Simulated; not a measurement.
Gas-phase electronic energies from the program, PBE0-D4/def2-TZVP geometries. CBS: MP2 limit from def2 TZ/QZ plus the TZ coupled-cluster correction, frozen cores. This one scheme is used for every species. Functionals use def2-TZVPP. Elements past krypton have def2 core potentials. For Zr outer-core shells are correlated without core-valence functions, which leaves a few kJ/mol of doubt a bond. Each species was taken in one conformer, which may not be the lowest.

`[CH3][Zr]([OH])([F])[F]` + H₂O → `[OH][Zr]([OH])([F])[F]` + CH₄  (formal hydrolysis of a Zr–C bond)

CCSD(T)/CBS gives -1.81 eV.

**Question.** Another level gave -1.86 eV. Which?
A. BHLYP/def2-TZVPP
B. r2SCAN0-D4/def2-TZVPP
C. PBE-D4/def2-TZVPP
D. HF/def2-TZVPP

**Answer.** B. r2SCAN0-D4 -1.86, PBE-D4 -1.79, BHLYP -1.95, HF/def2-TZVPP -2.00 eV.

Largest T1 diagnostic among the species: 0.017.

At CCSD(T), def2-SVP lies −0.30 eV from the extrapolated value and def2-TZVPP −0.03 eV. From BLYP to BHLYP (50 % exact exchange), in def2-TZVPP and without D4, ΔE moves by −0.04 eV. In def2-TZVPP, CCSD(T) changes the Hartree–Fock value by +0.16 eV (the triples alone add +0.01 eV) and MP2 changes it by +0.12 eV.

CCSD(T)/CBS has its own doubt, a few kJ/mol and more with outer-core shells, so smaller differences from it don't rank the levels.

Wall times of runs on species here (3 to 9 atoms): PBE0-D4/def2-TZVPP single point (4 runs), 0.2 to 5.5 s each on 2 to 4 threads; PBE0-D4/def2-TZVP vibrational analysis (4 runs), 0.8 to 71 s each on 2 to 4 threads, plus one NVIDIA H100 GPU for one of the runs. They ran on AMD EPYC 7R13 or Arm Neoverse V1 (where recorded). Some hosts and some GPUs were shared, so the times are rough. The program was a development build.
